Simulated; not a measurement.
Consider the redistribution: `CC1=CC(C)=[O+][Zn-]([Cl])[O]1` + `C[O][Sn][OH]` → `C[O][Zn][Cl]` + `CC1=CC(C)=[O+][Sn-]([OH])[O]1`.

Isolated molecules relaxed with PBE0-D4/def2-TZVP; ΔE leaves out vibrations. CBS: MP2 limit from def2 TZ/QZ plus the TZ coupled-cluster correction, frozen cores. Functionals use def2-TZVPP. B3LYP here is the variant with VWN-RPA as its local correlation; programs differ in this. Elements past krypton have def2 core potentials. For Sn outer-core shells are correlated without core-valence functions, which leaves a few kJ/mol of doubt a bond. Scalar relativity is left out up to krypton. One conformer a species, not always the lowest.

```csv
level,ΔE (kJ/mol)
LDA (SPW92),34.3
revPBE-D4,26.8
B97M-V,32.7
B3LYP-D4,31.1
PBE-QIDH,37.6
BHLYP,41.5
MP2/def2-SVP,50.7
MP2/CBS(def2),29.9
```

Task: What does CCSD(T)/CBS give? (Estimate.)

Result: The calculation gave: +36.3 kJ/mol. The listed levels differ from it by -2.0, -9.5, -3.6, -5.2, 1.3, 5.2, 14.4, -6.4 kJ/mol.

Largest T1 diagnostic among the species: 0.017.

From PBE to PBE0 (25 % exact exchange), in def2-TZVPP and without D4, ΔE moves by +5.9 kJ/mol. At CCSD(T), def2-SVP lies +18.7 kJ/mol from the extrapolated value and def2-TZVPP +1.7 kJ/mol. The D4 term adds −3.2 kJ/mol with B3LYP and −2.0 kJ/mol with PBE0; it sums over pairs of atoms, weighted by their polarisabilities, and B3LYP, whose exchange is more repulsive, gets the larger term.

Wall-clock times of runs on species here (7 to 17 atoms): PBE-D4/def2-TZVPP single point (4 runs), 1.5 to 15 s each on 2 to 4 threads, plus one NVIDIA H100 GPU for 2 of the runs; PBE0-D4/def2-TZVP vibrational analysis (3 runs), 68 s to 3.4 min each on 2 to 4 threads, plus one NVIDIA H100 GPU for one of the runs. They ran on AMD EPYC 7R13 or AMD EPYC 7R43. The hosts and some GPUs were shared with other jobs. The program was a development build.
